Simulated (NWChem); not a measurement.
```json
[
 {"": "A", "SMILES": "O[Si](O)(F)Br", "formula": "SiH2O2BrF", "geometry optimised at": "PBE0/def2-SVP"},
 {"": "B", "SMILES": "O[Si](F)(O)I", "formula": "SiH2O2IF", "geometry optimised at": "PBE0/def2-SVP"},
 {"": "C", "SMILES": "F[Se][SeH]", "formula": "HSe2F", "geometry optimised at": "PBE0/def2-SVP"},
 {"": "D", "SMILES": "BCC=C", "formula": "C3H7B", "geometry optimised at": "PBE0/def2-SVP"}
]
```

### Question
Rank by lowest singlet excitation energy, lowest first, as NWChem gives it at PBE0/def2-SVPD, TDA; def2 core potentials past Kr. Flexible species stand in one conformer each, which need not be the lowest.

### Answer
C (3.58 eV), D (4.77 eV), B (6.05 eV), A (7.20 eV)
